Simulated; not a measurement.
All-electron atom: Tm I in [Kr] 4d10 4f13 5s2 5p4 6s2 5d2 (not the ground configuration).

Calculated with a radial shooting solver on a logarithmic mesh with Libxc functionals: Dirac Kohn-Sham, PBEsol, spin-unpolarised, spherical densities, finite nucleus; open shells are shared between the two j in proportion to 2j + 1; Fermi nuclear charge, rms radius 5.2256 fm.

Energy parts (eV):
part                      energy
total                 -369376.71
kinetic                408867.00
electron-nucleus      -915252.00
Hartree                144688.01
exchange-correlation    -7679.73

Orbitals (lengths in bohr, moments of r in powers of bohr; r(90%) holds 90 % of the orbital's charge):
orbital,occ.,eigenvalue (eV),<r>,<r^4>,r(90%),small-component weight
1s1/2,2,-59187.22,0.02002,8.090e-07,0.0363,6.68e-02
2s1/2,2,-9985.952,0.08433,0.0001245,0.131,1.50e-02
2p1/2,2,-9520.889,0.07009,0.00007593,0.116,1.50e-02
2p3/2,4,-8541.230,0.07747,0.0001047,0.126,1.38e-02
3s1/2,2,-2248.378,0.2206,0.004701,0.324,4.84e-03
3p1/2,2,-2043.284,0.2103,0.004204,0.316,4.78e-03
3p3/2,4,-1836.440,0.2242,0.005339,0.335,4.42e-03
3d3/2,4,-1485.697,0.1973,0.003728,0.308,4.31e-03
3d5/2,6,-1440.468,0.2016,0.004013,0.313,4.20e-03
4s1/2,2,-447.5065,0.4981,0.1147,0.716,1.56e-03
4p1/2,2,-365.0136,0.5065,0.1283,0.738,1.48e-03
4p3/2,4,-318.3259,0.5386,0.1638,0.784,1.34e-03
4d3/2,4,-182.4445,0.5657,0.2264,0.851,1.15e-03
4d5/2,6,-173.9575,0.5771,0.2453,0.869,1.12e-03
5s1/2,2,-59.0012,1.216,4.137,1.76,3.22e-04
5p1/2,1.33333,-36.2482,1.363,6.972,2.00,2.55e-04
5p3/2,2.66667,-30.1619,1.469,9.520,2.16,2.21e-04
4f5/2,5.57143,-9.8250,0.7709,1.964,1.33,6.84e-04
4f7/2,7.42857,-8.6060,0.7877,2.239,1.37,6.66e-04
6s1/2,2,-4.8939,3.592,342.4,5.30,3.70e-05
5d3/2,0.8,-3.1363,2.538,138.3,4.15,7.83e-05
5d5/2,1.2,-2.7690,2.647,166.6,4.35,7.23e-05
6p1/2,0,-1.6571,4.863,1317,7.42,1.95e-05
6p3/2,0,-1.2983,5.312,1905,8.13,1.65e-05

The highest occupied level is 5d5/2 at -2.769 eV. The density falls to 0.001 e/bohr^3 at r = 5.09 bohr. The electron density at the nucleus is 9.485e+05 e/bohr^3.

The run behind this took 0.19 s of wall time on one thread (processor not recorded).
